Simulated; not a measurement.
Reactions of C5H8O, SMILES `CC1=CCCO1`.

Computed with an electronic-structure code on PBE0-D4/def2-TZVP structures; ΔE is electronic, products minus reactants. CBS: MP2 limit from def2 TZ/QZ plus the TZ coupled-cluster correction, frozen cores. This one scheme is used for every species, atoms too. DFT in def2-TZVPP. No spin–orbit coupling; open shells (•) take unrestricted orbitals. Spin–orbit coupling would lower the free atoms: a little for C, O. Elements past krypton have def2 core potentials. For Cd, Ga outer-core shells are correlated without core-valence functions, so the limit isn't a true one: a few kJ/mol of doubt a bond, and 10 to 20 or more in all where bonds break to atoms. Scalar relativity is left out up to krypton. One conformer a species, not always the lowest.

```csv
reaction,HF/CBS(def2) (eV),B2PLYP (eV),CCSD(T)/CBS(def2) (eV)
`CC1=CCCO1` → `C=C=C(C)OC`,1.62,1.58,1.69
`CC1=CCCO1` + `[SH][Cd][Cl]` → `C[S][Cd][Cl]` + `C1=COCC1`,0.57,0.51,0.52
`CC1=CCCO1` → `C=CC1(C)CO1`,1.18,1.12,1.10
`CC1=CCCO1` → `C1=COCC1` + `[CH2]` (triplet),3.27,4.68,4.77
`CC1=CCCO1` → `C=CCC1CO1`,1.27,1.25,1.25
`CC1=CCCO1` → 5 C• + 8 H• + O•,45.33,61.03,61.51
`CC1=CCCO1` + `[OH][Ga]([Cl])[Cl]` → `C[O][Ga]([Cl])[Cl]` + `C1=COCC1`,0.79,0.84,0.88
`CC1=CCCO1` → `C=C(C)C(C)=O`,-0.30,-0.27,-0.20
`CC1=CCCO1` → `C=C(C=O)CC`,-0.08,-0.05,0.03
`CC1=CCCO1` → `C=C1OC1(C)C`,1.21,1.03,1.09
```

Largest T1 diagnostic: 0.013, for `C=C(C=O)CC`.

Wall-clock times of runs on species here (3 to 14 atoms): PBE0-D4/def2-TZVPP single point (13 runs), 0.5 to 6.5 s each on 2 to 4 threads; CCSD(T)/def2-TZVPP single point (13 runs), 1 s to 21 min each on 2 to 4 threads, plus one NVIDIA H100 GPU for one of the runs. They ran on various AMD EPYC, Arm Neoverse and Intel Xeon processors (where recorded). Some hosts and some GPUs were shared, and the program was a development build.
